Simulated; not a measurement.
A geometry optimisation was started from the structure below. Aminoborane (intended: SMILES BN), bond N2-H5 stretched by 0.5 A.

```xyz
6

B     -0.7355    -0.0329    -0.0063
N      0.6398    -0.1002     0.0021
H     -1.3512    -1.0291    -0.0272
H     -1.2509     1.0187     0.0088
H      1.5406     1.1070     0.0307
H      1.1574    -0.9636    -0.0083
```
Charge 0, spin multiplicity 1.

Level of theory: PBE/def2-TZVP, restricted.

After 7 energy evaluations the energy has fallen by 2.17 eV and the intended bonds are there. Against the start: Newly counted as bonds: N2–H5 (1.51 → 1.01 Å). The end point (C2v): minimum.

Final geometry:
Distances (Å): B1–N2 1.393, B1–H3 1.203, B1–H4 1.203, N2–H5 1.015, N2–H6 1.015; angles (°): N2–B1–H3 118.9, N2–B1–H4 118.9, H3–B1–H4 122.3, B1–N2–H5 123.4, B1–N2–H6 123.4, H5–N2–H6 113.3.

Bonds are judged by distance (1.2 times the sum of covalent radii, 1.32 for bridging hydrogen, 1.5 where pieces are held stiffly; atoms across a flat four-ring of two O, N, S or halogen bridges, and doubly bridged s-block atoms, are not joined).
